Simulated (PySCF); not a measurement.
Species: Sn(SH)Me3, C3H10SSn.
Structure used (PBE0-D3(BJ)/def2-SVP), in Å, numbered top down from 1:
```xyz
15
C3H10SSn angstrom
Sn    -0.025    0.056    0.239
S     -0.080    0.137    2.679
H      0.471   -1.087    2.832
C      2.022    0.053   -0.420
H      2.067    0.173   -1.513
H      2.516   -0.891   -0.148
H      2.562    0.885    0.054
C     -1.042    1.850   -0.354
H     -1.160    1.876   -1.446
H     -0.466    2.731   -0.038
H     -2.036    1.887    0.114
C     -1.076   -1.707   -0.405
H     -2.079   -1.716    0.042
H     -0.538   -2.612   -0.091
H     -1.169   -1.712   -1.501
```

The closed-shell ground state was solved at several levels (PySCF, density fitting, gas phase). Atoms past krypton carry effective core potentials; spin–orbit coupling is left out.

```json
{"level": "B3LYP/def2-SVPD", "basis functions": "199", "HOMO (eV)": "-6.61", "LUMO (eV)": "-0.46", "gap (eV)": "6.15", "dipole (D)": "2.50"}
{"level": "PBE0/pcSseg-1 (def2-TZVP on Sn)", "basis functions": "175", "HOMO (eV)": "-6.81", "LUMO (eV)": "0.25", "gap (eV)": "7.06", "dipole (D)": "2.58"}
```

What might wB97X-D/pcSseg-1 (def2-TZVP on Sn) (175 basis functions) give for the same quantities?

HOMO -8.68 eV, LUMO 1.96 eV, gap 10.64 eV, dipole 2.65 D.

Over all these levels, which gives the widest orbital gap and which the narrowest?

wB97X-D/pcSseg-1 (def2-TZVP on Sn) (range-separated hybrid) has the widest, 10.64 eV, and B3LYP/def2-SVPD (global hybrid, 20 % exact exchange) the narrowest, 6.15 eV. Functional and basis both differ between the two, so the spread mixes both effects.

How far do the dipole and the HOMO energy spread over the levels?

The dipole runs from 2.50 to 2.65 D (mean 2.58 D) and the HOMO from -8.68 to -6.61 eV.

Wall times with 15 atoms in the input: wB97X-D/pcSseg-1 Sn:def2-TZVP NMR shielding, 77 s; PBE0/pcSseg-1 Sn:def2-TZVP NMR shielding, 88 s; TDDFT B3LYP/def2-SVPD, 2.8 min. They ran on one thread of Intel Xeon at 2.5 GHz. This isn't a like-for-like benchmark. The hosts were shared, so the times are rough.
